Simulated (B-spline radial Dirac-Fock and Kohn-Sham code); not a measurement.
Z = 104 (rutherfordium), transition energy 50 keV. The computed values come from a radial B-spline solver: a Dirac-Hartree-Slater potential of the neutral atom with a Latter tail (no hole, which puts coefficients of high multipoles low close above an edge), finite nucleus with surface currents. The K shell is not open to conversion at this energy. Subshells that would emit electrons below 1 keV are left out.

Task: A pure transition shows α(L) = 0.751, L1/L2 = 0.609 and L1/L3 = 0.617. What is its multipolarity?
A. M1
B. E3
C. M3
D. M4
E. E2
F. E1
G. M2
H. E4

Result: F. For comparison, α(L), L1/L2, L1/L3 are E2 725, 0.0440, 0.0624; E3 26500, 0.0212, 0.0324; E4 386000, 0.0136, 0.0177; M1 93.2, 6.70, 297; M2 3600, 15.8, 2.28; M3 181000, 19.9, 0.176; M4 5.17e+06, 19.7, 0.0391.
